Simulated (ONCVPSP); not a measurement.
How hard is this Po ONCV potential?

| Quantity | Value |
| --- | --- |
| Element | polonium (Po) |
| Generator | ONCVPSP 4.0.1 |
| Type | optimised norm-conserving Vanderbilt (ONCV) |
| Functional | PBE |
| Relativity | scalar-relativistic |
| Frozen core | [Kr] 4d10 4f14 |
| Valence charge | 24 |
| Reference configuration | 5s2 5p6 5d10 6s2 6p4 |
| Partial waves | 5s+6s: rc 1.35 bohr, ncon 4, nbas 7, qcut 7.2 1/bohr, 2 projectors; 5p+6p: rc 1.60 bohr, ncon 4, nbas 7, qcut 8.2 1/bohr, 3 projectors, debl 2.8 Ha; 5d: rc 1.20 bohr, ncon 4, nbas 9, qcut 7.3 1/bohr, 3 projectors, debl 3.1 Ha |
| Local potential | polynomial inside 1.05 bohr (lpopt 5, dvloc0 0 Ha) |
| Core correction | polynomial model core, fcfact 0.35 |

Problem. For each optimised wave give the share of its norm inside rc, the residual kinetic energy above qcut (Ha) and the cutoffs (Ha) for errors of 10, 1, 0.1 and 0.01 mHa per electron.

Solution.

```json
{"wave": "5s", "norm inside rc": "0.969", "residual KE": "9.2e-04", "10 mHa": "19.1", "1 mHa": "26.1", "0.1 mHa": "65.5", "0.01 mHa": "94.9"}
{"wave": "6s", "norm inside rc": "0.122", "residual KE": "1.9e-03", "10 mHa": "19.9", "1 mHa": "30.0", "0.1 mHa": "81.4", "0.01 mHa": "97.0"}
{"wave": "5p", "norm inside rc": "0.973", "residual KE": "2.7e-07", "10 mHa": "16.9", "1 mHa": "21.2", "0.1 mHa": "24.5", "0.01 mHa": "27.2"}
{"wave": "6p", "norm inside rc": "0.082", "residual KE": "8.4e-06", "10 mHa": "13.3", "1 mHa": "17.3", "0.1 mHa": "20.6", "0.01 mHa": "32.9"}
{"wave": "p projector 3", "norm inside rc": "0.086", "residual KE": "4.7e-05", "10 mHa": "14.6", "1 mHa": "18.6", "0.1 mHa": "30.5", "0.01 mHa": "50.1"}
{"wave": "5d", "norm inside rc": "0.580", "residual KE": "1.2e-03", "10 mHa": "22.1", "1 mHa": "27.0", "0.1 mHa": "45.3", "0.01 mHa": "104.7"}
{"wave": "d projector 2", "norm inside rc": "0.053", "residual KE": "6.1e-04", "10 mHa": "19.8", "1 mHa": "25.4", "0.1 mHa": "31.3", "0.01 mHa": "58.2"}
{"wave": "d projector 3", "norm inside rc": "0.070", "residual KE": "3.2e-03", "10 mHa": "23.6", "1 mHa": "29.4", "0.1 mHa": "70.5", "0.01 mHa": "296.2"}
```

The occupied waves need 30 Ha and 81 Ha for 1 and 0.1 mHa.

Cost: the ONCVPSP run behind this took 5.9 s on one thread (processor not recorded).
